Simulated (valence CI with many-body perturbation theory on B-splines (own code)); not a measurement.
Ts²⁺ in three bases

Calculated by relativistic CI+MBPT: five valence electrons over a frozen Dirac-Fock core [Rn] 5f14 6d10, radial functions for each j: 9 s, 9 p, 8 d, 6 f, 3 g, 1 h, with the one-electron correlation potential Σ1 (screened to all orders), the two-electron term Σ2, the three-electron term Σ3, Breit, model QED; selected single and double excitations, second order for the rest, scaled by the run's own slope (own B-spline code, finite nucleus).

No measured spectrum was set against this ion. As an estimate, levels hold to about 250 cm⁻¹ or 0.2 % of their energy and the worst to 1 %, as in measured heavy ions of charge 2 to 7. Among the levels kept, up to 340 cm⁻¹ of a level comes from second order outside the variational space, and about a tenth of that is noise between levels of different J, which matters for small intervals. The list stops below the first excitations out of the core. The start configuration was taken from a lighter ion of the sequence.

The reference run has the lowest level (7s^2 7p1/2^2 7p3/2) J=3/2 and an ionisation energy of 22.5529 eV. Its largest variational space holds 20000 state functions.

Levels are named by their leading jj configuration (3d3/2^4 stands for four electrons in 3d with j = 3/2), which in mixed levels can hold well under half, so a name can repeat and another be missing.

Changed runs:
A. basis 6 s, 6 p, 5 d, 3 f, 1 g
B. basis 5 s, 5 p, 4 d, 2 f

Excitation energies of the reference run in cm⁻¹, and shifts in cm⁻¹:

```
                     Level  Reference        A        B
   (7s^2 7p1/2^2 8s) J=1/2      61388     -154     -487
(7s^2 7p1/2 7p3/2^2) J=3/2      72235     -138     -428
(7s^2 7p1/2 7p3/2^2) J=5/2      77175      -69     -239
(7s^2 7p1/2^2 7d3/2) J=3/2      79036      -34     -147
(7s^2 7p1/2^2 8p1/2) J=1/2      83518     -177     -465
(7s^2 7p1/2^2 7d5/2) J=5/2      84504      -78     -193
(7s^2 7p1/2 7p3/2^2) J=1/2      85396      -73     -162
(7s^2 7p1/2^2 8p3/2) J=3/2     100043     -190     -581
(6f5/2 7s^2 7p1/2^2) J=5/2     109152     +250     +408
(6f7/2 7s^2 7p1/2^2) J=7/2     110794     +225     +444
    Ionisation energy (eV)    22.5529  -0.0312  -0.0888
```

Cost: 3 timed runs behind this took 87 s to 2.5 min of wall time each, on one thread of Arm Neoverse V2. The hosts were shared, so the times are rough.
